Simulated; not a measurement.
Consider the substitution at a C–S bond: `FC(F)(F)SC(F)(F)F` + `C[SeH]` → `C[Se]C(F)(F)F` + `FC(F)(F)S`.

Isolated molecules relaxed with PBE0-D4/def2-TZVP; ΔE leaves out vibrations. CCSD(T)/CBS adds triple-zeta CCSD(T) − MP2 to the extrapolated MP2 energy (def2 sets, frozen cores). Functionals use def2-TZVPP. For Se outer-core shells are correlated without core-valence functions, which leaves a few kJ/mol of doubt a bond. Scalar relativity is left out up to krypton. Each species was taken in one conformer, which may not be the lowest.

| level | ΔE (kJ/mol) |
| --- | --- |
| revPBE-D4 | -19.8 |
| r2SCANh-D4 | -19.7 |
| CAM-B3LYP-D4 | -22.0 |
| revPBE | -22.5 |
| BHLYP | -22.4 |
| HF/def2-TZVPP | -21.0 |
| CCSD/def2-TZVPP | -24.2 |
| MP2/CBS(def2) | -26.2 |

(1) What does CCSD(T)/CBS give? (Best estimate.)

Largest T1 diagnostic among the species: 0.013.

Results:

(1) The calculation gave: -24.2 kJ/mol. The listed levels differ from it by 4.4, 4.5, 2.2, 1.7, 1.8, 3.2, 0.0, -2.0 kJ/mol.

Leaving LDA and LC-ωPBE aside and taking each functional with its dispersion term where it has one, the values, not all of them listed here, spread over 6.6 kJ/mol, from B2PLYP to B97M-V. LDA lies +3.9 kJ/mol from PBE without D4. At CCSD(T), def2-SVP lies +9.1 kJ/mol from the extrapolated value and def2-TZVPP +0.5 kJ/mol.

CCSD(T)/CBS has its own doubt, a few kJ/mol and more with outer-core shells, so smaller differences from it don't rank the levels.

Wall-clock times of runs on species here (6 to 9 atoms): revPBE-D4/def2-TZVPP single point (4 runs), 1.2 to 3.2 s each on 2 to 4 threads, plus one NVIDIA H100 GPU for one of the runs; PBE0-D4/def2-TZVP vibrational analysis (4 runs), 43 s to 2.6 min each on 2 to 4 threads, plus one NVIDIA H100 GPU for one of the runs. They ran on AMD EPYC 7R13 or Arm Neoverse V2 (where recorded). Some hosts and some GPUs were shared, and the program was a development build.
